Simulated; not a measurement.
Neutral scandium, 21 electrons, occupied as [Ar] 3d1 4s2. All-electron calculation, scalar-relativistic Kohn-Sham, LDA (Slater exchange, Perdew-Wang correlation), spin-polarised, spherical densities, point nucleus; open shells are filled with parallel spins first. Program: a radial shooting solver on a logarithmic mesh with Libxc functionals.

Radial electron density D(r) = 4 pi r^2 rho(r):

```
   r/bohr * D(r) (the largest magnitude, 26.3, reaches the edge; | marks zero)
 0.005415 |   *
 0.006203 |    *
 0.007107 |     *
 0.008142 |       *
 0.009329 |         *
  0.01069 |           *
  0.01224 |              *
  0.01403 |                 *
  0.01607 |                     *
  0.01841 |                         *
   0.0211 |                              *
  0.02417 |                                  *
  0.02769 |                                       *
  0.03172 |                                           *
  0.03635 |                                               *
  0.04164 |                                                 *
  0.04771 |                                                   *
  0.05466 |                                                   *
  0.06262 |                                                 *
  0.07174 |                                              *
  0.08219 |                                           *
  0.09417 |                                        *
   0.1079 |                                      *
   0.1236 |                                      *
   0.1416 |                                        *
   0.1622 |                                            *
   0.1844 |                                                 *
   0.2113 |                                                     *
    0.242 |                                                      *
   0.2773 |                                                    *
   0.3177 |                                              *
    0.364 |                                     *
    0.417 |                           *
   0.4777 |                   *
   0.5473 |               *
   0.6271 |              *
   0.7184 |               *
   0.8231 |                 *
    0.943 |                  *
     1.08 |                *
    1.238 |             *
    1.418 |          *
    1.625 |      *
    1.861 |    *
    2.133 |  *
    2.443 | *
    2.799 | *
    3.207 | *
    3.674 |*
    4.209 |*
    4.823 |*
    5.525 *
     6.33 *
    7.252 *
    8.309 *
    9.519 *
    10.91 *
    12.49 *
```

D(r) has 3 maxima, at r = 0.0505, 0.240, 0.928 bohr, and minima at 0.116, 0.612 bohr, inside which lie 2.15, 10.40 electrons.

Time and hardware: the calculation behind this took 0.21 s (wall time) on one thread (processor not recorded).
